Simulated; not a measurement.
Reactions of `C[CH2][Al]([OH])[OH]`.

Program: an electronic-structure code. Geometries: PBE0-D4/def2-TZVP. ΔE: electronic, gas phase. CCSD(T)/CBS adds triple-zeta CCSD(T) − MP2 to the extrapolated MP2 energy (def2 sets, frozen cores). This one scheme is used for every species. def2 core potentials past Kr. For Br, Ga, Se, Sn outer-core shells are correlated without core-valence functions, which leaves a few kJ/mol of doubt a bond. Scalar relativity is left out up to krypton. One conformer a species, not always the lowest.

```json
{"reaction": "`C[CH2][Al]([OH])[OH]` + `P[SiH2][SeH]` → `[OH][Al]([OH])[SeH]` + `CC[SiH2]P`", "CCSD(T)/CBS(def2) (kJ/mol)": "-55"}
{"reaction": "`C[CH2][Al]([OH])[OH]` + `C=CS` → `C=CSCC` + `[OH][AlH][OH]`", "CCSD(T)/CBS(def2) (kJ/mol)": "22"}
{"reaction": "`C[CH2][Al]([OH])[OH]` + `[F][GaH][GaH2]` → `C[CH2][Al]([OH])[F]` + `[OH][GaH][GaH2]`", "CCSD(T)/CBS(def2) (kJ/mol)": "?"}
{"reaction": "`C[CH2][Al]([OH])[OH]` + `[F][SnH2][F]` → `C[CH2][SnH]([F])[F]` + `[OH][AlH][OH]`", "CCSD(T)/CBS(def2) (kJ/mol)": "?"}
{"reaction": "`C[CH2][Al]([OH])[OH]` + `CC(O)(O)F` → `[CH3][Al]([OH])[OH]` + `CCC(O)(O)F`", "CCSD(T)/CBS(def2) (kJ/mol)": "?"}
{"reaction": "`C[CH2][Al]([OH])[OH]` + `FB(S)[SiH2][SiH3]` → `C[CH2][Al]([OH])[SH]` + `OB(F)[SiH2][SiH3]`", "CCSD(T)/CBS(def2) (kJ/mol)": "-45"}
{"reaction": "`C[CH2][Al]([OH])[OH]` + `CO[Si]N` → `C[CH2][Al]([NH2])[OH]` + `CO[Si]O`", "CCSD(T)/CBS(def2) (kJ/mol)": "9"}
{"reaction": "`C[CH2][Al]([OH])[OH]` + HBr → `[OH][Al]([OH])[Br]` + `CC`", "CCSD(T)/CBS(def2) (kJ/mol)": "-173"}
{"reaction": "`C[CH2][Al]([OH])[OH]` + `C#CSC` → `C#[C][Al]([OH])[OH]` + `CCSC`", "CCSD(T)/CBS(def2) (kJ/mol)": "-65"}
{"reaction": "`C[CH2][Al]([OH])[OH]` + H₂Se → `[OH][Al]([OH])[SeH]` + `CC`", "CCSD(T)/CBS(def2) (kJ/mol)": "-127"}
```

(1) Fill in the missing values. (Best estimate.)

Largest T1 diagnostic: 0.015, for `[OH][GaH][GaH2]`.

Answers

(1) The program gave: `C[CH2][Al]([OH])[OH]` + `[F][GaH][GaH2]` → `C[CH2][Al]([OH])[F]` + `[OH][GaH][GaH2]`: -26.1 kJ/mol; `C[CH2][Al]([OH])[OH]` + `[F][SnH2][F]` → `C[CH2][SnH]([F])[F]` + `[OH][AlH][OH]`: -10.7 kJ/mol; `C[CH2][Al]([OH])[OH]` + `CC(O)(O)F` → `[CH3][Al]([OH])[OH]` + `CCC(O)(O)F`: -13.1 kJ/mol.

Wall times of runs on species here (2 to 13 atoms): PBE0-D4/def2-TZVP relaxation (28 runs), 2.5 to 89 s each on 2 to 4 threads, plus one NVIDIA H100 GPU for 3 of the runs; PBE0-D4/def2-TZVP vibrational analysis (24 runs), 3.5 s to 5.1 min each on 2 to 4 threads, plus one NVIDIA H100 GPU for one of the runs. They ran on various AMD EPYC, Arm Neoverse and Intel Xeon processors (where recorded). Some hosts and some GPUs were shared, so the times are rough. The program was a development build.
